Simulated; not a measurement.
Reactions of FH₅OSi₂, SMILES `O[SiH](F)[SiH3]`.

Computed with an electronic-structure code on PBE0-D4/def2-TZVP structures; ΔE is electronic, products minus reactants. CCSD(T)/CBS adds triple-zeta CCSD(T) − MP2 to the extrapolated MP2 energy (def2 sets, frozen cores). This one scheme is used for every species, atoms too. DFT in def2-TZVPP. No spin–orbit coupling; open shells (•) take unrestricted orbitals. def2 core potentials past Kr. Bonds to Te are less sure, by a few kJ/mol each and by 10 to 20 or more in all where they break to atoms, as the def2 sets lack core-valence functions. Each species was taken in one conformer, which may not be the lowest.

```json
{"reaction": "`O[SiH](F)[SiH3]` + `CCl` → `O[SiH]([SiH3])CCl` + H–F", "CCSD(T)/CBS(def2) (kJ/mol)": "146"}
{"reaction": "`O[SiH](F)[SiH3]` + `N[SiH3]` → `O[SiH](F)N[SiH3]` + SiH₄", "CCSD(T)/CBS(def2) (kJ/mol)": "-99"}
{"reaction": "`O[SiH](F)[SiH3]` + H₂Te → `O[SiH]([SiH3])[TeH]` + H–F", "CCSD(T)/CBS(def2) (kJ/mol)": "?"}
{"reaction": "`O[SiH](F)[SiH3]` + `BC[SiH2]Cl` → `BC([SiH3])[SiH2]Cl` + `O[SiH2]F`", "CCSD(T)/CBS(def2) (kJ/mol)": "-29"}
{"reaction": "`O[SiH](F)[SiH3]` + H• → `O[SiH](F)[SiH2]`• + H₂", "CCSD(T)/CBS(def2) (kJ/mol)": "?"}
{"reaction": "`O[SiH](F)[SiH3]` + `N=CCF` → `FC/C=N\\[SiH3]` + `O[SiH2]F`", "CCSD(T)/CBS(def2) (kJ/mol)": "-35"}
{"reaction": "`O[SiH](F)[SiH3]` + SiH₄ → `F[SiH]([SiH3])[SiH3]` + H₂O", "CCSD(T)/CBS(def2) (kJ/mol)": "109"}
{"reaction": "`O[SiH](F)[SiH3]` + `O[SiH2]F` → `O[SiH](F)O[SiH2]F` + SiH₄", "CCSD(T)/CBS(def2) (kJ/mol)": "-151"}
{"reaction": "`O[SiH](F)[SiH3]` + `OB(F)F` → `FB(F)O[SiH3]` + `O[SiH2]F`", "CCSD(T)/CBS(def2) (kJ/mol)": "?"}
{"reaction": "`O[SiH](F)[SiH3]` + `CO[SiH2]Cl` → `[SiH3]CO[SiH2]Cl` + `O[SiH2]F`", "CCSD(T)/CBS(def2) (kJ/mol)": "7"}
```

(1) Fill in the missing values. (Estimate.)

Largest T1 diagnostic: 0.014, for `O[SiH](F)[SiH2]`•.

Answers

(1) Computed: `O[SiH](F)[SiH3]` + H₂Te → `O[SiH]([SiH3])[TeH]` + H–F: +72.3 kJ/mol; `O[SiH](F)[SiH3]` + H• → `O[SiH](F)[SiH2]`• + H₂: -67.9 kJ/mol; `O[SiH](F)[SiH3]` + `OB(F)F` → `FB(F)O[SiH3]` + `O[SiH2]F`: -98.0 kJ/mol.

Wall times of runs on species here (2 to 13 atoms): PBE0-D4/def2-TZVPP single point (23 runs), 0.05 to 6 s each; PBE0-D4/def2-TZVP relaxation (23 runs), 0.15 s to 7.6 min each; PBE0-D4/def2-TZVP vibrational analysis (18 runs), 0.15 s to 5 min each; CCSD(T)/def2-TZVPP single point (23 runs), 0.1 s to 5.3 min each. They ran on 2 to 4 threads of various AMD EPYC, Arm Neoverse and Intel Xeon processors (where recorded). Some hosts were shared, so the times are rough. The program was a development build.
